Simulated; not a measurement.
## Two structures, one formula

The two ends of one reaction step of C2H9FSi, closed shell (PBE0-D4/def2-TZVP).

A:

```
atom    x (Å)    y (Å)    z (Å)
 Si1  -0.6557  -0.0668  -0.4543
  F2   2.6746  -0.0602  -0.9018
  H3   0.2200  -0.2082  -1.6733
  H4  -2.0489  -0.1464  -0.9725
  C5  -0.2910  -1.4844   0.7021
  H6   1.8373  -0.1270  -1.3025
  C7  -0.3253   1.5977   0.3203
  H8   0.7545  -1.4593   1.0187
  H9  -0.9194  -1.4259   1.5943
 H10  -0.4784  -2.4458   0.2191
 H11  -0.5296   2.4077  -0.3831
 H12  -0.9568   1.7462   1.1998
 H13   0.7190   1.6724   0.6331
```

B:

```csv
atom,x (Å),y (Å),z (Å)
Si1,-0.0386,-1.1605,-1.2914
F2,1.4003,-0.4604,-1.4228
H3,-0.0359,-2.3350,-2.2003
H4,-1.0524,-0.1768,-1.7483
C5,-0.3209,-1.6649,0.4689
H6,1.0164,1.7248,0.1552
C7,0.2416,2.2214,0.7386
H8,0.4450,-2.3684,0.8029
H9,-0.3070,-0.7969,1.1313
H10,-1.2951,-2.1527,0.5659
H11,-0.7380,1.9856,0.3221
H12,0.2892,1.8843,1.7742
H13,0.3958,3.2995,0.7039
```

Basis: def2-TZVPP; cores frozen in the correlated methods. B3LYP uses VWN-RPA correlation.

Task: Which structure is lower at CCSD(T), and by how much? (Judge from chemistry; the value comes from the calculation.)

Result: Computed: B, by 32.19 kcal/mol (electronic energy, against the other). By their contacts, A is a complex of C₂H₈Si (C[SiH2]C) + HF and B is a complex of CH₅FSi ([CH3][SiH2][F]) + CH₄.

All methods give the same order:

```tsv
method	E(B) − E(A) (kcal/mol)
SPW92	-26.29
PBE-D4	-28.56
BLYP-D4	-32.16
r2SCAN-D4	-32.15
B97M-V	-33.56
PBE0-D4	-29.59
B3LYP-D4	-32.91
r2SCAN0-D4	-32.17
BHLYP-D4	-34.73
CAM-B3LYP-D4	-33.78
wB97X-V	-32.45
wB97M-V	-32.07
B2PLYP	-33.73
PBE-QIDH	-31.22
RPA on PBE	-32.96
HF	-39.31
MP2	-32.11
CCSD	-33.12
CCSD(T)	-32.19
```

No T1 diagnostic of these runs exceeds 0.010.

Labels in which every atom is bracketed show which atoms are joined, not bond orders.

For scale, one of the runs: CCSD(T)/def2-TZVPP, 261 basis functions, launched by `dft run in.yaml --threads 4 --pin off --events-out ev --progress --plain --max-ram 9574MiB`. The run took 2.8 min on 4 CPU threads of an Intel Xeon (shared host), with 6.3 GiB of host memory at its peak.
